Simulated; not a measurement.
The numbers below are computed, except where a source is named.
The tellurium ion Te3+, 49 electrons, occupied as [Kr] 4d10 5s2 5p1.

Level of theory: scalar-relativistic Kohn-Sham, r2SCAN, spin-polarised, spherical densities, finite nucleus; open shells are filled with parallel spins first (spin-orbit coupling, left out, can overturn this in heavy ions); meta-GGA in the generalised Kohn-Sham scheme; Fermi nuclear charge, rms radius 4.7423 fm (a radial shooting solver on a logarithmic mesh with Libxc functionals).

Energy parts (Ry):
| part | energy |
|---|---|
| total | -13586.35814 |
| kinetic | 14235.31039 |
| electron-nucleus | -32753.31385 |
| Hartree | 5282.04795 |
| exchange-correlation | -350.40263 |

Orbitals (lengths in bohr, moments of r in powers of bohr; r(max) is where P^2 peaks; r(90%) holds 90 % of the orbital's charge):
orbital  occ.  eigenvalue (Ry)      <r>   <1/r>  r(90%)   r(max)
1s up       1        -2331.092  0.02782   55.57  0.0500  0.01794
1s down     1        -2331.088  0.02782   55.57  0.0500  0.01794
2s up       1        -360.6326   0.1198   12.73   0.185   0.1013
2s down     1        -360.6322   0.1198   12.73   0.185   0.1013
2p up       3        -323.7488   0.1048   12.18   0.171  0.08125
2p down     3        -323.7461   0.1048   12.18   0.171  0.08125
3s up       1        -74.08540   0.3214   4.560   0.472   0.2922
3s down     1        -74.08318   0.3214   4.560   0.472   0.2922
3p up       3        -62.01380   0.3198   4.331   0.480   0.2860
3p down     3        -62.01074   0.3197   4.331   0.480   0.2860
3d up       5        -43.79288   0.2968   4.088   0.466   0.2382
3d down     5        -43.78972   0.2967   4.088   0.466   0.2382
4s up       1        -14.66394   0.7656   1.815    1.10   0.7016
4s down     1        -14.65644   0.7658   1.814    1.10   0.7018
4p up       3        -10.90362   0.8211   1.660    1.20   0.7381
4p down     3        -10.89700   0.8211   1.659    1.20   0.7383
4d up       5         -5.39950   0.9655   1.373    1.48   0.8095
4d down     5         -5.38788   0.9622   1.376    1.47   0.8096
5s up       1         -3.21080    1.937  0.6694    2.78    1.742
5s down     1         -3.10311    1.919  0.6783    2.76    1.729
5p up       1         -2.36943    2.220  0.5769    3.20    1.986
5p down     0         -2.24227    2.183  0.5876    3.13    1.974
6s up       0         -1.11328    4.206  0.3139    5.99    4.021
4f up       0         -0.78071    3.083  0.4443    5.22    2.409

The highest occupied level is 5p up at -32.238 eV. For comparison, the ionisation energy in NIST's Atomic Spectra Database is 37.416 eV (measured). In exact Kohn-Sham theory the highest level is minus the ionisation energy, but local and semilocal functionals leave it too shallow, through self-interaction and a potential that decays too fast; potentials with the right tail come closer. The spin density at the nucleus is -2.285 e/bohr^3 (1s -0.270, 2s 0.111, 3s 0.157, 4s 0.524, 5s -2.808). The electron density at the nucleus is 2.349e+05 e/bohr^3 (large components only). The density falls to 0.001 e/bohr^3 at r = 3.60 bohr. Spin moment in Bohr magnetons: 1. Summed over all electrons, <r^2> = 32.77 bohr^2, which gives a Langevin (diamagnetic) susceptibility term of -26 x 10^-6 cm^3/mol.

The calculation behind this took 0.28 s of wall time on one thread (processor not recorded).
